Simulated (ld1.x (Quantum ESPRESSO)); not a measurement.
## N (Z = 7): PAW pseudisation with PBEsol, scalar-relativistic reference atom.

nitrogen (N), PAW, made with ld1.x (Quantum ESPRESSO) 7.5 (PBEsol, scalar-relativistic). Core [He], reference 2s2 2p3. Waves: 2s (bound): rcut 0.65, rcutus 0.75 bohr; 2s channel at 1.05 Ry: rcut 0.65, rcutus 0.75 bohr; 2p (bound): rcut 2.40, rcutus 2.95 bohr; 2p channel at 0.4 Ry: rcut 2.40, rcutus 2.95 bohr; 3d channel at 0.25 Ry: rcut 2.75, rcutus 3.05 bohr; 3d channel at 1.7 Ry: rcut 2.75, rcutus 3.05 bohr. Local part: all-electron potential smoothed inside 2.95 bohr (lloc = -1). Core correction: Bessel-smoothed model core inside 0.40 bohr. Augmentation charge: PSQ, inside the norm-conserving radii.

All-electron outer shells of the reference configuration (PBEsol, scalar-relativistic, ld1.x):

```
shell  level (eV)  outermost node (bohr)  outermost maximum (bohr)
   1s     -383.09                      –                      0.15
   2s      -18.46                   0.32                      1.02
   2p       -7.04                      –                      0.98
```

Calculated quality:

```
Cutoffs needed                            : 60 Ry and 80 Ry (the cutoffs (Ry, on a coarse ladder) from which the occupation-weighted sum of valence levels, in a spherical-Bessel basis at the reference potential, stays within 10 and 1 mRy of its value at 400 Ry)
Ghost test                                : no extra level below or beside the all-electron valence levels (s, p, d, f tested) (spherical-Bessel basis up to 400 Ry, 20 bohr box)
Configuration tests                       : 4 of 7 tests not solved or not reliable; not counted: 2s2 2p2.5 (solver errors, printed error -195 eV); 2s1 2p3 (solver errors, printed error -166 eV); 2s2 2p2 (solver errors, printed error -127 eV); 1 more
Lowest eigenvalue of the overlap operator : 0.14 (p channel)
Density cutoff estimated by the generator : 693 Ry
```

Generation and tests took about 3.7 s on one core of a shared server CPU.
